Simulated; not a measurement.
C3H8Mg, SMILES `C[CH](C)[MgH]`. The species carries charge 0 and has multiplicity 1.

```xyz
12

C     1.330    0.132   -0.416
C     0.067   -0.121    0.406
C    -0.924    1.027    0.222
Mg   -0.794   -2.015    0.024
H     2.105   -0.621   -0.243
H     1.124    0.140   -1.492
H     1.777    1.110   -0.182
H     0.361   -0.135    1.466
H    -0.465    2.001    0.453
H    -1.285    1.097   -0.811
H    -1.806    0.932    0.864
H    -1.492   -3.546   -0.292
```

(1) What are the harmonic wavenumbers in cm⁻¹ at PBE0-D4/def2-TZVP (finite differences of forces, unscaled)? (Estimate.)

(2) Is this a minimum?

(3) Give the ideal-gas thermochemistry at 298.15 K and 1 bar (rigid rotor, harmonic oscillator; point group Cs, symmetry number 1).

(4) And at 400, 500, 600, 800 and 1000 K?

(5) Rotational constants (cm⁻¹)?

## Answers

(1) The program gave: 118, 163, 247, 266, 312, 334, 377, 496, 891, 912, 944, 987, 1093, 1167, 1200, 1329, 1389, 1407, 1472, 1487, 1492, 1501, 1594, 2980, 2983, 2992, 3048, 3048, 3082, 3084.

(2) Yes, all 30 modes are real.

(3) Zero-point energy 253.6 kJ/mol; H(298) − E = 273.8 kJ/mol; entropy 328.0 J/(mol·K), of which translation 161.6, rotation 107.5, vibration 59.0; G(298) − E = 176.0 kJ/mol.

(4) 
```json
{"T (K)": "400", "H − E (kJ/mol)": "285.4", "S (J/mol/K)": "361.3", "G − E (kJ/mol)": "140.8"}
{"T (K)": "500", "H − E (kJ/mol)": "298.8", "S (J/mol/K)": "391.2", "G − E (kJ/mol)": "103.2"}
{"T (K)": "600", "H − E (kJ/mol)": "314.1", "S (J/mol/K)": "419.1", "G − E (kJ/mol)": "62.7"}
{"T (K)": "800", "H − E (kJ/mol)": "349.2", "S (J/mol/K)": "469.3", "G − E (kJ/mol)": "-26.3"}
{"T (K)": "1000", "H − E (kJ/mol)": "389.0", "S (J/mol/K)": "513.6", "G − E (kJ/mol)": "-124.7"}
```

(5) 0.2728, 0.1285, 0.09497.

Wall times of runs on this molecule (12 atoms): PBE0-D4/def2-TZVP relaxation, 96 s; PBE0-D4/def2-TZVP vibrational analysis, 5.2 min. They ran on 4 threads of Intel Xeon at 2.5 GHz. The hosts were shared with other jobs. The program was a development build.
